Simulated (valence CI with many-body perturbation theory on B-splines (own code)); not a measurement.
Results of a calculation; reference values are marked as such.
# Energy levels of Sg42+

Method: configuration interaction combined with many-body perturbation theory (CI+MBPT): four valence electrons over a frozen Dirac-Fock core [Kr] 4d10 4f14, a basis of 9 s, 9 p, 8 d, 6 f, 3 g, 1 h functions for each j, with the one-electron correlation potential Σ1 (screened to all orders), the two-electron term Σ2, the three-electron term Σ3, Breit, model QED; selected single and double excitations, second order for the rest, scaled by the run's own slope (own B-spline code, finite nucleus).

No measured spectrum was set against this ion. As an estimate, large intervals hold to a few tenths of a per cent, small ones and those within an open d or f shell to about a per cent. The list stops below the first excitations out of the core. The start configuration was taken from a lighter ion of the sequence.

Levels 1 to 5 of 5, with energies above the lowest level, (5s^2 5p1/2^2) J=0. "Leading %" is the weight of the configuration and term that name the level; weights of strongly mixed levels are sums over their largest components and can fall short. In the jj column 3d3/2^4 stands for four electrons in 3d with j = 3/2.

| No. | Configuration | Term | J | E (cm⁻¹) | Leading % | Leading jj | Second component |
| --- | --- | --- | --- | --- | --- | --- | --- |
| 1 | 5s2 5p2 | 3P | 0 | 0 | 68 | 5s^2 5p1/2^2 (100 %) | 32 % 5s2 5p2 1S |
| 2 | 5s2 5p2 | 3P | 1 | 1463600 | 100 | 5s^2 5p1/2 5p3/2 (100 %) |  |
| 3 | 5s2 5p2 | 1D | 2 | 1489800 | 65 | 5s^2 5p1/2 5p3/2 (100 %) | 34 % 5s2 5p2 3P |
| 4 | 5s 5p3 | 3P° | 2 | 2254200 | 48 | 5s 5p1/2^2 5p3/2 (99 %) | 26 % 5s 5p3 5S° |
| 5 | 5s 5p3 | 3D° | 1 | 2342200 | 31 | 5s 5p1/2^2 5p3/2 (97 %) | 30 % 5s 5p3 1P° |

The ionisation energy to 5s2 5p 2P°_1/2 of the next ion comes out as 1810.1 eV. All 5 levels together are meant to be complete up to 2574800 cm⁻¹.

Cost: the calculation behind this took 2.3 min (wall time) on one thread of Arm Neoverse N1. The host was shared with other jobs, which can slow a run.
